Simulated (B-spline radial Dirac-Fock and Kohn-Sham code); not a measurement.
**Form factor and incoherent scattering function of Po⁶⁸⁺**

System: Po⁶⁸⁺ in the configuration [Ne] 3s2 3p4.

The run's input, task.json:

```json
{"items": [{
  "Z": 84,
  "q": 68,
  "cfg": [[1, 0, 2], [2, 0, 2], [2, 1, 6], [3, 0, 2], [3, 1, 4]],
  "A": 209,
  "rrms": 5.5628,
  "do": ["scatter"],
  "s": [0.0, 0.05, 0.1, 0.15, 0.2, 0.25, 0.3, 0.35, 0.4, 0.45, 0.5, 0.6, 0.7, 0.8, 0.9, 1.0, 1.1, 1.2, 1.4, 1.6, 1.8, 2.0, 2.5, 3.0, 3.5, 4.0, 5.0, 6.0],
  "pz": [0, 0.1, 0.2, 0.3, 0.4, 0.5, 0.6, 0.8, 1.0, 1.2, 1.4, 1.6, 1.8, 2.0, 2.5, 3.0, 4.0, 5.0, 7.0, 10.0, 15.0, 20.0, 30.0, 40.0, 60.0, 100.0],
  "hv_scatter": [1000, 5000, 20000, 30000, 50000, 100000, 200000, 1000000]
}]}
```

Command: `python xray_run.py task.json out`

Level of theory: relativistic Hartree-Fock (Dirac-Fock) wave functions, averaged over the configuration; a radial finite-basis atomic code. f₀ is the Fourier transform of the spherical electron density, S the Waller-Hartree incoherent function, and s = sin θ/λ. The electron scattering factor follows from the Mott-Bethe formula f_e = 0.023934 Å⁻¹·(Z − f₀)/s².

```
s (Å⁻¹)      f₀       S  f_e (Å)
      0  16.000   0.000        –
   0.05  15.996   0.005  651.041
    0.1  15.985   0.018  162.787
   0.15  15.966   0.041   72.370
    0.2  15.940   0.072   40.724
   0.25  15.906   0.112   26.076
    0.3  15.865   0.161   18.119
   0.35  15.817   0.218   13.322
    0.4  15.762   0.283   10.208
   0.45  15.699   0.357    8.073
    0.5  15.630   0.438    6.545
    0.6  15.472   0.621    4.556
    0.7  15.289   0.832    3.356
    0.8  15.082   1.067    2.577
    0.9  14.854   1.322    2.043
      1  14.606   1.596    1.661
    1.1  14.341   1.883    1.378
    1.2  14.060   2.182    1.162
    1.4  13.462   2.801    0.861
    1.6  12.830   3.429    0.665
    1.8  12.182   4.050    0.531
      2  11.533   4.648    0.434
    2.5   9.993   5.994    0.283
      3   8.675   7.105    0.200
    3.5   7.624   8.013    0.149
      4   6.817   8.772    0.115
      5   5.682  10.009    0.075
      6   4.834  11.022    0.053
```

f₀ starts at the number of electrons, 16, and has fallen to half at s ≈ 3.32 Å⁻¹. The sum of ⟨r²⟩ over the electrons is 0.2048 bohr². For an ion f_e diverges as s goes to zero, because of the net charge.

Values without a named source are computed, but for edge energies of neutral atoms, which are taken from tables.
